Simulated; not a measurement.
Species: neutral livermorium. Configuration: [Rn] 5f14 6d10 7s2 7p4 (a chosen configuration; the ground configuration is not known). Method: scalar-relativistic Kohn-Sham, PBEsol, spin-polarised, spherical densities, finite nucleus; open shells are filled with parallel spins first (spin-orbit coupling, left out, can overturn this in heavy ions); Fermi nuclear charge, rms radius 6.12 fm (estimated from 0.836 A^(1/3) + 0.57 fm); computed with a radial shooting solver on a logarithmic mesh with Libxc functionals.

Radial electron density D(r) = 4 pi r^2 rho(r):

| r (bohr) | D(r) (e/bohr) | spin D(r) |
|---|---|---|
| 0.001558 | 121.4 | -0.000178 |
| 0.002146 | 149.2 | -0.000142 |
| 0.002955 | 173.3 | 0.0000157 |
| 0.00407 | 187.4 | 0.000432 |
| 0.00556 | 186.0 | 0.00133 |
| 0.007656 | 170.2 | 0.00310 |
| 0.01054 | 154.7 | 0.00608 |
| 0.01452 | 164.7 | 0.00988 |
| 0.02 | 208.5 | 0.0121 |
| 0.02754 | 245.6 | 0.00834 |
| 0.03792 | 225.4 | -0.000784 |
| 0.05222 | 194.2 | -0.000128 |
| 0.07192 | 230.5 | 0.0163 |
| 0.09904 | 234.6 | 0.0103 |
| 0.1364 | 172.9 | 0.00196 |
| 0.1878 | 191.5 | 0.0324 |
| 0.2587 | 150.7 | -0.000383 |
| 0.3562 | 82.39 | 0.0533 |
| 0.4906 | 83.52 | 0.0118 |
| 0.6756 | 53.08 | 0.0686 |
| 0.9229 | 30.24 | 0.140 |
| 1.271 | 17.62 | -0.0585 |
| 1.75 | 8.271 | 0.419 |
| 2.41 | 3.613 | 0.906 |
| 3.319 | 1.483 | 0.642 |
| 4.571 | 0.4221 | 0.198 |
| 6.295 | 0.06116 | 0.0249 |
| 8.669 | 0.003624 | 0.00104 |

D(r) has 5 maxima, at r = 0.00463, 0.0291, 0.0858, 0.202, 0.460 bohr, and minima at 0.0113, 0.0522, 0.147, 0.380 bohr, inside which lie 1.76, 10.44, 30.32, 62.92 electrons.

Run time: the run behind this took 0.31 s of wall time on one thread (processor not recorded).
